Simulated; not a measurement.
Consider the cleavage of the B–Sn bond: `F[BH][SnH2][SiH3]` + `FCS` → `FBSCF` + `[SiH3][SnH3]`.

Program: an electronic-structure code. Geometries: PBE0-D4/def2-TZVP. ΔE: electronic, gas phase. CBS: MP2 limit from def2 TZ/QZ plus the TZ coupled-cluster correction, frozen cores. Functionals use def2-TZVPP. HSE06 is defined as in plane-wave codes. Elements past krypton have def2 core potentials. For Sn outer-core shells are correlated without core-valence functions, which leaves a few kJ/mol of doubt a bond. Each species was taken in one conformer, which may not be the lowest.

Problem. Is it downhill or uphill in electronic energy at CCSD(T)/CBS, and by how much? (An estimate is asked.)

Solution. The program gave: Downhill: ΔE = -0.94 eV.

Problem. What do these levels give: revPBE-D4, r2SCANh-D4, HSE06-D4, BHLYP-D4, ωB97M-V, B2PLYP, r2SCANh, HSE06, CAM-B3LYP, LC-ωPBE, RPA@PBE/def2-TZVPP, CCSD/def2-SVP? (Estimate.)

Solution. The calculation gave: revPBE-D4 -1.00, r2SCANh-D4 -1.04, HSE06-D4 -0.99, BHLYP-D4 -1.01, ωB97M-V -1.00, B2PLYP -0.99, r2SCANh -1.04, HSE06 -0.98, CAM-B3LYP -1.01, LC-ωPBE -0.99, RPA@PBE/def2-TZVPP -0.94, CCSD/def2-SVP -1.08 eV.

Problem. What do rigid-rotor, harmonic-oscillator terms from PBE0-D4/def2-TZVP frequencies (298.15 K, 1 bar) make of the CCSD(T)/CBS value? (Best estimate.)

Solution. Computed: ΔZPE = 0.00 eV, ΔH = -0.96 eV, ΔS = -27 J/(mol·K), ΔG = -0.88 eV. Modes under 50 cm⁻¹ make the entropy rough.

Largest T1 diagnostic among the species: 0.014.

Leaving LDA and LC-ωPBE aside and taking each functional with its dispersion term where it has one, the values, not all of them listed here, spread over 0.18 eV, from B97M-V to BLYP-D4. LDA lies −0.09 eV from PBE without D4. At CCSD(T), def2-SVP lies −0.15 eV from the extrapolated value and def2-TZVPP −0.03 eV.

Wall-clock times of runs on species here (6 to 10 atoms): LC-wPBE/def2-TZVPP single point (3 runs), 1.4 to 4.2 s each; BHLYP-D4/def2-TZVPP single point (4 runs), 1.4 to 4.2 s each; B97M-V/def2-TZVPP single point (4 runs), 4.9 to 14 s each; PBE0-D4/def2-TZVP vibrational analysis (4 runs), 38 s to 2.3 min each. They ran on 2 to 4 threads of Arm Neoverse V1 or Intel Xeon 6975P-C (where recorded). Some hosts were shared, so the times are rough. The program was a development build.
